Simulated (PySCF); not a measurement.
Job file and geometry (Å, from GFN2-xTB) of an NMR shielding run on `CC[Se]/C(C)=C/B(F)F`, C$_{5}$H$_{9}$BF$_{2}$Se, PySCF 2.14.0, density-fitted response routines, GIAO PBE0/pcSseg-1 NMR shielding, non-relativistic, gas phase; density fitting, a coarse starting grid and PySCF grid level 2 are the driver's defaults:

```
$ OMP_NUM_THREADS=1 python probes_run.py task.json out

{"job": {"kind": "nmr", "xc": "PBE0", "basis": "pcSseg-1"}, "charge": 0, "multiplicity": 1}
C     -2.502002     0.177723    -1.163454
C     -2.069992    -0.897984    -0.186293
Se    -0.909415    -0.203402     1.247229
C      0.766602     0.091707     0.387044
C      1.720251     0.800016     1.290672
C      1.029225    -0.291931    -0.875153
B      2.323163    -0.098335    -1.669041
F      3.420472     0.518055    -1.250318
F      2.426313    -0.558710    -2.909557
H     -3.071154     0.951308    -0.652425
H     -3.130832    -0.259058    -1.937156
H     -1.642044     0.643201    -1.640692
H     -1.532020    -1.711164    -0.675931
H     -2.929998    -1.317966     0.338826
H      1.443255     1.853379     1.353756
H      1.660780     0.385043     2.297797
H      2.739807     0.728575     0.927479
H      0.248829    -0.804142    -1.423960
```

**Question.** What does the program print?

**Answer.** 
```
coarse grid: 71264 points
cycle   1  E = -2821.0161875015  dE = -6.065e-02  |g| = 9.538e-01  |ddm| = 3.941e+00
cycle   2  E = -2820.9636939820  dE =  5.249e-02  |g| = 1.009e+00  |ddm| = 1.025e+00
cycle   3  E = -2821.1090122184  dE = -1.453e-01  |g| = 1.746e-01  |ddm| = 7.254e-01
cycle   4  E = -2821.1137172136  dE = -4.705e-03  |g| = 7.305e-02  |ddm| = 2.108e-01
cycle   5  E = -2821.1150504441  dE = -1.333e-03  |g| = 2.024e-02  |ddm| = 7.769e-02
cycle   6  E = -2821.1151378022  dE = -8.736e-05  |g| = 3.387e-03  |ddm| = 1.603e-02
cycle   7  E = -2821.1151401362  dE = -2.334e-06  |g| = 1.014e-03  |ddm| = 2.929e-03
final grid: 151880 points
cycle   8  E = -2821.1152080590  dE =  1.049e-07  |g| = 1.271e-03  |ddm| = 2.910e-03
cycle   9  E = -2821.1152076096  dE =  4.493e-07  |g| = 1.801e-03  |ddm| = 3.075e-03
cycle  10  E = -2821.1152084797  dE = -8.701e-07  |g| = 2.197e-04  |ddm| = 1.894e-03
cycle  11  E = -2821.1152084881  dE = -8.397e-09  |g| = 3.793e-05  |ddm| = 1.779e-04
cycle  12  E = -2821.1152084885  dE = -3.415e-10  |g| = 8.601e-06  |ddm| = 3.906e-05
converged SCF energy = -2821.1152084885

GIAO shielding tensors (ppm)
atom      isotropic    diamagn.    paramagn.     s11        s22        s33       span
  0 C      170.820     247.542     -76.722    150.207    174.227    188.027     37.821
  1 C      154.401     250.602     -96.200    135.319    153.063    174.823     39.505
  2 Se    1303.844    3000.101   -1696.257    918.308   1291.571   1701.654    783.346
  3 C       -4.738     261.071    -265.808   -123.067    -27.096    135.950    259.017
  4 C      161.548     247.585     -86.037    143.410    153.959    187.276     43.866
  5 C       74.991     256.067    -181.076    -22.294     79.863    167.404    189.699
  6 B       78.890     194.321    -115.430     66.495     79.856     90.320     23.825
  7 F      265.182     469.327    -204.146    123.579    300.914    371.052    247.473
  8 F      255.104     466.661    -211.557    115.669    303.912    345.732    230.064
  9 H       30.451      29.729       0.722     25.868     28.669     36.814     10.945
 10 H       30.347      27.792       2.555     25.276     26.878     38.887     13.610
 11 H       30.036      31.425      -1.389     24.360     31.294     34.455     10.095
 12 H       28.583      32.455      -3.872     23.843     27.173     34.733     10.891
 13 H       29.218      30.559      -1.342     22.811     27.770     37.072     14.261
 14 H       29.408      29.100       0.307     25.324     27.791     35.108      9.784
 15 H       29.638      29.337       0.301     24.339     29.895     34.678     10.339
 16 H       28.417      29.551      -1.134     22.441     28.397     34.414     11.974
 17 H       26.265      35.126      -8.861     22.167     23.675     32.953     10.786
```

Relativistic effects, spin–orbit coupling among them, are left out; they matter for Se and for the light atoms bonded to it.

Size and cost of the density-fitted run: 222 basis functions, 100 s wall time on 1 thread of an Arm Neoverse N1, shared host; peak memory 1.1 GiB.
